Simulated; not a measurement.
Reactions of CH$_{3}$NSe, SMILES `N=C[SeH]`.

Program: an electronic-structure code. Geometries: PBE0-D4/def2-TZVP. ΔE: electronic, gas phase. CCSD(T)/CBS is the MP2 limit (def2-TZVPP, def2-QZVPP) plus CCSD(T) − MP2 in def2-TZVPP, frozen cores. This one scheme is used for every species. For Se outer-core shells are correlated without core-valence functions, which leaves a few kJ/mol of doubt a bond. Scalar relativity is left out up to krypton. Each species was taken in one conformer, which may not be the lowest.

Question: Order these by ΔE at CCSD(T)/CBS, lowest first. (An estimate is asked.)
A. `N=C[SeH]` + H₂O → `N=CO` + H₂Se
B. `N=C[SeH]` + `CC(F)F` → `CC(F)(F)[SeH]` + `C=N`
C. `N=C[SeH]` + `[F][AlH2]` → `[F][AlH][SeH]` + `C=N`
D. `N=C[SeH]` + `NBCl` → `N=CNBCl` + H₂Se
E. `N=C[SeH]` + `O[SiH]1CN1` → `O[Si]1([SeH])CN1` + `C=N`

Answer: C (-152.5 kJ/mol), E (-86.6 kJ/mol), A (-19.3 kJ/mol), D (+7.5 kJ/mol), B (+27.6 kJ/mol).

Largest T1 diagnostic: 0.014, for `N=CO`.

Wall-clock times of runs on species here: PBE0-D4/def2-TZVP vibrational analysis (12 runs), 0.8 s to 3 min each. They ran on 2 to 4 threads of various AMD EPYC, Arm Neoverse and Intel Xeon processors (where recorded). Some shared hosts; development build.
